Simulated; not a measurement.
InH2(NCS) (CH₂InNS). Total charge 0; singlet. Geometry r2SCAN-D4/def2-SVP, basis def2-TZVP.

| run | HOMO (eV) | LUMO (eV) |
| --- | --- | --- |
| A | -8.75 | -0.86 |
| B | -6.35 | -2.73 |
| C | -6.74 | -2.38 |
| D | -7.94 | -1.61 |
| E | -9.23 | -0.51 |
| F | -6.30 | -2.56 |

In the def2 sets In takes a core potential; there is no spin–orbit coupling. LC-ωPBE has ω = 0.4 bohr⁻¹. HSE06 is defined as in plane-wave codes, on full-range PBE exchange.

Problem. The runs used CAM-B3LYP, HSE06, LC-ωPBE, PBE0, r2SCANh, ωB97M-V. Estimate which is which.

Solution. A ωB97M-V (range-separated); B HSE06 (range-separated); C PBE0 (25 % exact exchange); D CAM-B3LYP (range-separated); E LC-ωPBE (range-separated); F r2SCANh (10 % exact exchange). Exact exchange lowers occupied and raises empty levels; among semilocal functionals meta-GGAs tend to open the gap a little, and such runs are hard to tell apart. The gap grows from 3.62 eV (HSE06) to 8.73 eV (LC-ωPBE).

Cost: 6 timed runs behind this (inputs of 6 atoms) took 1.6 to 4.9 s of wall time each (median 1.9 s), on 4 threads of Arm Neoverse V2. The hosts were shared with other jobs. The program was a development build.
